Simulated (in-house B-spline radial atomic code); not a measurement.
Inner levels of oganesson as electrons are removed. A shift is the extra binding of the orbital against the neutral atom ([Rn] 5f14 6d10 7s2 7p6). The density at the nucleus is averaged over the nuclear charge. Computed with an all-electron radial atomic-structure program (B-spline basis): Dirac-Hartree-Fock, average of the configuration, finite nuclei.

For ions that NIST doesn't list, the configuration is carried over from the isoelectronic series.

| ion | configuration | shift of 3p1/2 (eV) | shift of 5p3/2 (eV) | shift of 3s1/2 (eV) | radius of 3p1/2 (bohr) | radius of 5p3/2 (bohr) | radius of 3s1/2 (bohr) | Σ<r²> (bohr²) | change of density at nucleus (bohr⁻³) |
| --- | --- | --- | --- | --- | --- | --- | --- | --- | --- |
| Og39+ | [Xe] 4f14 5d10 5f1 | 1264.26 | 1114.05 | 1263.09 | 0.088738 | 0.47066 | 0.0967 | 6.9572 | -44932.6 |
| Og40+ | [Xe] 4f14 5d10 | 1321.76 | 1159.69 | 1320.59 | 0.088734 | 0.46888 | 0.096695 | 6.6136 | -42710.1 |
| Og41+ | [Xe] 4f14 5d9 | 1382.53 | 1205.22 | 1381.06 | 0.088724 | 0.467 | 0.096685 | 6.3026 | -39262.9 |
| Og42+ | [Xe] 4f14 5d8 | 1443.98 | 1251.1 | 1442.19 | 0.088713 | 0.46513 | 0.096675 | 5.9978 | -35740.8 |
| Og43+ | [Xe] 4f14 5d7 | ? | ? | ? | ? | ? | ? | ? | ? |
| Og44+ | [Xe] 4f14 5d6 | 1568.88 | 1343.86 | 1566.43 | 0.088691 | 0.46144 | 0.096654 | 5.4061 | -28471.6 |
| Og45+ | [Xe] 4f14 5d5 | 1632.34 | 1390.74 | 1629.55 | 0.08868 | 0.45962 | 0.096642 | 5.1188 | -24724 |
| Og46+ | [Xe] 4f14 5d4 | ? | ? | ? | ? | ? | ? | ? | ? |
| Og47+ | [Xe] 4f14 5d3 | 1761.25 | 1485.52 | 1757.73 | 0.088656 | 0.45601 | 0.096619 | 4.5606 | -17003.8 |
| Og48+ | [Xe] 4f14 5d2 | 1826.71 | 1533.42 | 1822.8 | 0.088644 | 0.45423 | 0.096607 | 4.2894 | -13031.1 |
| Og49+ | [Xe] 4f14 5d1 | 1892.82 | 1581.64 | 1888.52 | 0.088631 | 0.45246 | 0.096594 | 4.0233 | -8984.5 |
| Og50+ | [Xe] 4f14 | 1959.59 | 1630.2 | 1954.89 | 0.088618 | 0.4507 | 0.096581 | 3.7621 | -4861.4 |
| Og51+ | [Kr] 4d10 4f14 5s2 5p5 | 2030.43 | 1682.4 | 2025.44 | 0.088609 | 0.44843 | 0.096569 | 3.5377 | -9584.1 |
| Og52+ | [Kr] 4d10 4f14 5s2 5p4 | 2101.83 | 1734.9 | 2096.55 | 0.088598 | 0.4465 | 0.096556 | 3.3168 | -14419 |
| Og53+ | [Kr] 4d10 4f14 5s2 5p3 | ? | ? | ? | ? | ? | ? | ? | ? |
| Og54+ | [Kr] 4d10 4f14 5s2 5p2 | 2246.34 | 1840.84 | 2240.44 | 0.088575 | 0.44271 | 0.096529 | 2.8851 | -24427.1 |
| Og55+ | [Kr] 4d10 4f14 5s2 5p1 | 2319.44 | 1894.28 | 2313.22 | 0.088563 | 0.44085 | 0.096515 | 2.6741 | -29606.6 |

Problem. Fill in the row of Og43+.

Solution. shift of 3p1/2 (eV): 1506.1; shift of 5p3/2 (eV): 1297.31; shift of 3s1/2 (eV): 1503.98; radius of 3p1/2 (bohr): 0.088703; radius of 5p3/2 (bohr): 0.46328; radius of 3s1/2 (bohr): 0.096665; Σ<r²> (bohr²): 5.6991; change of density at nucleus (bohr⁻³): -32144.5.

Problem. Fill in the row of Og46+.

Solution. shift of 3p1/2 (eV): 1696.47; shift of 5p3/2 (eV): 1437.97; shift of 3s1/2 (eV): 1693.31; radius of 3p1/2 (bohr): 0.088668; radius of 5p3/2 (bohr): 0.45781; radius of 3s1/2 (bohr): 0.096631; Σ<r²> (bohr²): 4.837; change of density at nucleus (bohr⁻³): -20902.2.

Problem. Fill in the row of Og53+.

Solution. shift of 3p1/2 (eV): 2173.8; shift of 5p3/2 (eV): 1787.71; shift of 3s1/2 (eV): 2168.22; radius of 3p1/2 (bohr): 0.088587; radius of 5p3/2 (bohr): 0.44459; radius of 3s1/2 (bohr): 0.096542; Σ<r²> (bohr²): 3.0993; change of density at nucleus (bohr⁻³): -19365.9.

Cost: 18 timed runs behind this took 0.72 to 3.4 s of wall time each (median 1 s), on one thread (processor not recorded).
